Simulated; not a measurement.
Es30+, configuration [Xe] 4f14 5d1. All-electron calculation, non-relativistic Kohn-Sham, TPSS, spin-polarised, spherical densities, point nucleus; open shells are filled with parallel spins first (spin-orbit coupling, left out, can overturn this in heavy ions); meta-GGA in the generalised Kohn-Sham scheme; relativity is left out, which matters for an element this heavy. Program: a radial shooting solver on a logarithmic mesh with Libxc functionals.

Unscreened Slater integrals over Kohn-Sham orbitals (eV). They are taken over the spin-up orbitals. Empty in this configuration: 6s.

| integral | value |
|---|---|
| F0(5d,5d) | 37.340 |
| F2(5d,5d) | 19.859 |
| F4(5d,5d) | 13.792 |
| F0(5d,5p) | 37.956 |
| F2(5d,5p) | 20.299 |
| G1(5d,5p) | 25.738 |
| G3(5d,5p) | 16.539 |
| F0(5d,5s) | 38.269 |
| G2(5d,5s) | 20.142 |
| F0(5d,4f) | 46.548 |
| F2(5d,4f) | 14.104 |
| F4(5d,4f) | 7.1604 |
| G1(5d,4f) | 3.9577 |
| G3(5d,4f) | 4.3043 |
| G5(5d,4f) | 3.6711 |
| F0(5d,6s) | 27.698 |
| G2(5d,6s) | 3.2118 |
| F0(5p,5p) | 38.630 |
| F2(5p,5p) | 20.879 |
| F0(5p,5s) | 38.965 |
| G1(5p,5s) | 27.039 |
| F0(5p,4f) | 47.649 |
| F2(5p,4f) | 14.905 |
| G2(5p,4f) | 4.1460 |
| G4(5p,4f) | 3.9983 |
| F0(5p,6s) | 27.915 |
| G1(5p,6s) | 2.7592 |
| F0(5s,5s) | 39.316 |
| F0(5s,4f) | 48.257 |
| G3(5s,4f) | 4.1860 |
| F0(5s,6s) | 28.023 |
| G0(5s,6s) | 1.9771 |
| F0(4f,4f) | 82.405 |
| F2(4f,4f) | 43.357 |
| F4(4f,4f) | 28.214 |
| F6(4f,4f) | 20.615 |
| F0(4f,6s) | 31.423 |
| G3(4f,6s) | 1.4378 |
| F0(6s,6s) | 23.826 |

Derived for the open shells (J is the average intra-shell exchange parameter used in DFT+U). 5d: Racah B = F2/49 - 5 F4/441 = 0.2489 eV, C = 35 F4/441 = 1.095 eV, C/B = 4.40, F4/F2 = 0.695, J = (F2 + F4)/14 = 2.404 eV.

Run time: the run behind this needed 0.2 s of wall time on one thread (processor not recorded).
